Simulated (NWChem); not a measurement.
System: C2H4BF2N; SMILES of its parts CC#N.FBF

Here is an NWChem input.

```
start job
memory heap 200 mb stack 900 mb global 1100 mb
geometry units angstroms noautoz
  B      0.470900    -1.400377     0.342608
  H      1.341654    -1.637053    -0.480420
  F      0.883393    -1.204275     1.623837
  F     -0.686545    -2.103975     0.222018
  C     -0.541730     2.585747    -1.025121
  C     -0.242698     1.256586    -0.538092
  N     -0.005327     0.201963    -0.148083
  H     -1.594603     2.639281    -1.336936
  H      0.102562     2.822280    -1.883974
  H     -0.364633     3.320789    -0.226902
end
basis spherical
  B library def2-svp
  H library def2-svp
  F library def2-svp
  C library def2-svp
  N library def2-svp
end
dft
  xc xpbe96 cpbe96
  iterations 150
end
tddft
  cis
  nroots 6
  notriplet
end
task tddft energy
```

Excerpt of the output:

```
             Northwest Computational Chemistry Package (NWChem) 7.3.0
             --------------------------------------------------------

 C1  symmetry detected

                             Geometry "geometry" -> ""
                             -------------------------

 Output coordinates in angstroms (scale by  1.889725989 to convert to a.u.)

  No.       Tag          Charge          X              Y              Z
 ---- ---------------- ---------- -------------- -------------- --------------
    1 B                    5.0000     0.00056743     1.34047138     0.41657722
    2 H                    1.0000    -0.00047358     1.35305751     1.63782398
    3 F                    9.0000     1.14907778     1.73847305    -0.19389216
    4 F                    9.0000    -1.13979216     1.75665091    -0.19632214
    5 C                    6.0000     0.00158379    -2.96139380    -0.11185599
    6 C                    6.0000    -0.00618043    -1.52024376     0.01586491
    7 N                    7.0000    -0.01006561    -0.37531264     0.11485643
    8 H                    1.0000    -0.89254527    -3.29083431    -0.66016083
    9 H                    1.0000     0.00573886    -3.42445019     0.88526488
   10 H                    1.0000     0.89891142    -3.27923176    -0.66193400

 Effective nuclear repulsion energy (a.u.)     205.0337278951

  pbe96 is a nonlocal functional; adding pw91lda local functional.

                                 NWChem DFT Module
                                 -----------------

 Summary of "ao basis" -> "ao basis" (spherical)
 ------------------------------------------------------------------------------
       Tag                 Description            Shells   Functions and Types
 ---------------- ------------------------------  ------  ---------------------
 B                          def2-svp                 6       14   3s2p1d
 H                          def2-svp                 3        5   2s1p
 F                          def2-svp                 6       14   3s2p1d
 C                          def2-svp                 6       14   3s2p1d
 N                          def2-svp                 6       14   3s2p1d

            General Information
            -------------------
          SCF calculation type: DFT
          Wavefunction type:  closed shell.
          No. of atoms     :    10
          No. of electrons :    46
           Alpha electrons :    23
            Beta electrons :    23
          Charge           :     0
          Spin multiplicity:     1
          Use of symmetry is: off; symmetry adaption is: off
          Maximum number of iterations: 150
          AO basis - number of functions:   104
                     number of shells:    48
          Convergence on energy requested:  1.00D-06
          Convergence on density requested:  1.00D-05
          Convergence on gradient requested:  5.00D-04

              XC Information
              --------------
          PerdewBurkeErnzerhof Exchange Functional  1.000
            Perdew 1991 LDA Correlation Functional  1.000 local
           PerdewBurkeErnz. Correlation Functional  1.000 non-local

             Grid Information
             ----------------
          Grid used for XC integration:  medium
          Radial quadrature: Mura-Knowles
          Angular quadrature: Lebedev.
          Tag              B.-S. Rad. Rad. Pts. Rad. Cut. Ang. Pts.
          ---              ---------- --------- --------- ---------
          B                   0.85       49          12.0       434
          H                   0.35       45          13.0       434
          F                   0.50       49          13.0       434
          C                   0.70       49          12.0       434
          N                   0.65       49           9.0       434
          Grid pruning is: on
          Number of quadrature shells:   474
          Spatial weights used:  Erf1

      Superposition of Atomic Density Guess
      -------------------------------------

 Sum of atomic energies:        -354.57993609

      Non-variational initial energy
      ------------------------------

 Total energy =    -356.989496
 1-e energy   =    -893.792494
 2-e energy   =     331.769271
 HOMO         =      -0.399716
 LUMO         =       0.041838

[...]

                                NWChem TDDFT Module
                                -------------------

            General Information
            -------------------
           No. of orbitals :     208
            Alpha orbitals :     104
             Beta orbitals :     104
        Alpha frozen cores :       0
         Beta frozen cores :       0
     Alpha frozen virtuals :       0
      Beta frozen virtuals :       0
         Spin multiplicity :       1
    Number of AO functions :     104
        Use of symmetry is : off
      Symmetry adaption is : off
         Schwarz screening :  0.10D-07

              XC Information
              --------------
   PerdewBurkeErnzerhof Exchange Functional   1.00
     Perdew 1991 LDA Correlation Functional   1.00 local
    PerdewBurkeErnz. Correlation Functional   1.00 non-local

             TDDFT Information
             -----------------
          Calculation type : Tamm-Dancoff TDDFT
         Wavefunction type : Restricted singlets
          No. of electrons :      46
           Alpha electrons :      23
            Beta electrons :      23
              No. of roots :       6
          Max subspacesize :    5200
            Max iterations :     100
               Target root :       1
           Target symmetry : none
      Symmetry restriction : off
                 Algorithm : Optimal
        Davidson threshold :  0.10D-03

    6 smallest eigenvalue differences (eV)
--------------------------------------------------------
  No. Spin  Occ  Vir  Irrep   E(Occ)    E(Vir)   E(Diff)
--------------------------------------------------------
    1    1   23   24 a        -0.236    -0.063     4.720
    2    1   23   25 a        -0.236    -0.062     4.735
    3    1   22   24 a        -0.281    -0.063     5.935
    4    1   22   25 a        -0.281    -0.062     5.950
    5    1   21   24 a        -0.295    -0.063     6.301
    6    1   21   25 a        -0.295    -0.062     6.315
--------------------------------------------------------

  Entering Davidson iterations
  Restricted singlet excited states

  Iter   NTrls   NConv    DeltaV     DeltaE      Time
  ----  ------  ------  ---------  ---------  ---------
    1      6       0     0.11E+00   0.10+100        4.9
    2     12       0     0.26E-01   0.12E-01        4.0
    3     18       0     0.26E-01   0.57E-03        4.0
    4     24       3     0.38E-01   0.13E-02        4.0
    5     27       5     0.17E-01   0.90E-03        3.1
    6     28       5     0.15E-01   0.71E-04        2.3
    7     29       5     0.12E-01   0.69E-04        2.4
    8     30       5     0.65E-02   0.71E-04        3.4
    9     31       5     0.14E-02   0.26E-04        3.5
   10     32       5     0.18E-03   0.15E-05        3.5
   11     33       6     0.63E-04   0.26E-07        3.4
  ----  ------  ------  ---------  ---------  ---------
  Convergence criterion met

  Ground state a        -357.334781756236 a.u.

  ----------------------------------------------------------------------------
  Root   1 singlet a              0.175882927 a.u.                4.7860 eV
  ----------------------------------------------------------------------------
     Transition Moments    X -0.00540   Y -0.00779   Z -0.00191
     Dipole Oscillator Strength                    0.0000109696
     Electric Quadrupole                           0.0000000032
     Magnetic Dipole                               0.0000000908
     Total Oscillator Strength                     0.0000110636

     Occ.   23  a   ---  Virt.   24  a        0.99278
     Occ.   23  a   ---  Virt.   25  a       -0.11009
  ----------------------------------------------------------------------------
  Root   2 singlet a              0.182993764 a.u.                4.9795 eV
  ----------------------------------------------------------------------------
     Transition Moments    X  0.00075   Y  0.54736   Z  0.29702
     Dipole Oscillator Strength                    0.0473126203
     Electric Quadrupole                           0.0000000493
     Magnetic Dipole                               0.0000000454
     Total Oscillator Strength                     0.0473127151

     Occ.   19  a   ---  Virt.   25  a        0.05873
     Occ.   21  a   ---  Virt.   24  a        0.05090
     Occ.   23  a   ---  Virt.   24  a       -0.10925
     Occ.   23  a   ---  Virt.   25  a       -0.98650
  ----------------------------------------------------------------------------
  Root   3 singlet a              0.219291430 a.u.                5.9672 eV
  ----------------------------------------------------------------------------
     Transition Moments    X -0.07713   Y -0.01513   Z  0.00211
     Dipole Oscillator Strength                    0.0009038922
     Electric Quadrupole                           0.0000000019
     Magnetic Dipole                               0.0000000009
     Total Oscillator Strength                     0.0009038950

     Occ.   22  a   ---  Virt.   24  a       -0.18014
     Occ.   22  a   ---  Virt.   25  a       -0.98260
  ----------------------------------------------------------------------------
  Root   4 singlet a              0.220109506 a.u.                5.9895 eV
  ----------------------------------------------------------------------------
     Transition Moments    X  0.00558   Y -0.21080   Z  0.02461
     Dipole Oscillator Strength                    0.0066140165
     Electric Quadrupole                           0.0000000027
     Magnetic Dipole                               0.0000000016
     Total Oscillator Strength                     0.0066140208

[...]
```

Level: PBE/def2-SVP, TDA. Structure relaxed at the PBE0/def2-SVP level.
